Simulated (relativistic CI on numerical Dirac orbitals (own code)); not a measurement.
Method of calculation: Dirac-Coulomb-Breit CI, orbitals from a KLI potential per configuration, model QED (radiative potential, 1s self-energy scaled to tabulated hydrogen-like ionisation energies up to Z = 110 and extrapolated), unscaled Slater integrals (own radial code, finite nucleus).

The strongest absorption lines from the ground level of an ion, among the configurations computed and to levels below about 9900 eV (vacuum wavelength in nm, gf): 0.16758 (3.6), 0.21274 (0.84), 0.21286 (0.74), 0.21316 (0.6), 0.32888 (2.1), 0.32943 (0.53), 1.1207 (1.2), 1.1281 (0.76).

Problem. Which ion is it?
A. Fl XCVIII
B. Fl XCIV
C. Cf LXXX
D. Fl XCVI

Solution. D. Fl XCVI has 19 electrons and the ground level 3s2 3p6 3d 2D_3/2; the strongest line goes to 3s2 3p6 4f 2F°_5/2. The pattern of lines fixes the number of electrons, and along that sequence the line energies rise steadily with the charge (about as its square where n changes within one kind of shell, about linearly where n is kept but much faster in heavy ions where fine structure, which grows about as Z⁴, sets the gap, and irregularly where shells cross), which fixes Z. Configurations outside the model, such as inner-shell arrays, can give stronger lines. At this charge energies of transitions that change n are usually good to better than 1 %, and those within a shell (Δn = 0) to a few per cent.

LS names give the leading component of a level, which can be under half, so a name can repeat, a term be missing and a line seem to break the LS rules.

The calculation behind this took 0.98 s on one thread of AMD EPYC 7R43 (Zen 3). The host was shared with other jobs.
